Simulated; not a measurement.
`NC(O)(F)S` + `[SiH3]Cl` → `OC(F)(S)[SiH2]Cl` + NH₃  (formal exchange of groups at a C–N bond)

Gas-phase electronic energies from the program, PBE0-D4/def2-TZVP geometries. CCSD(T)/CBS adds triple-zeta CCSD(T) − MP2 to the extrapolated MP2 energy (def2 sets, frozen cores). This one scheme is used for every species. DFT in def2-TZVPP. B3LYP here is the variant with VWN-RPA as its local correlation; programs differ in this. Each species was taken in one conformer, which may not be the lowest.

```json
{"level": "r2SCAN-D4", "ΔE (kJ/mol)": "0.3"}
{"level": "B3LYP", "ΔE (kJ/mol)": "4.9"}
```

Problem. What does CCSD(T)/CBS give? (Best estimate.)

Solution. The calculation gave: -3.6 kJ/mol. The listed levels differ from it by 3.9, 8.5 kJ/mol.

Largest T1 diagnostic among the species: 0.012.

The D4 term adds −8.6 kJ/mol with B3LYP and −5.0 kJ/mol with PBE0; it sums over pairs of atoms, weighted by their polarisabilities, and B3LYP, whose exchange is more repulsive, gets the larger term. In def2-TZVPP, CCSD(T) changes the Hartree–Fock value by −24.4 kJ/mol (the triples alone add −3.4 kJ/mol) and MP2 changes it by −27.7 kJ/mol. From PBE to PBE0 (25 % exact exchange), in def2-TZVPP and without D4, ΔE moves by +7.0 kJ/mol.

CCSD(T)/CBS has its own doubt, a few kJ/mol and more with outer-core shells, so smaller differences from it don't rank the levels.

Wall times of runs on species here (4 to 10 atoms): PBE0-D4/def2-TZVPP single point (4 runs), 0.46 to 4.1 s each; CCSD(T)/def2-TZVPP single point (4 runs), 1.6 s to 4.9 min each. They ran on 2 to 4 threads of various AMD EPYC, Arm Neoverse and Intel Xeon processors (where recorded). Some hosts were shared with other jobs. The program was a development build.
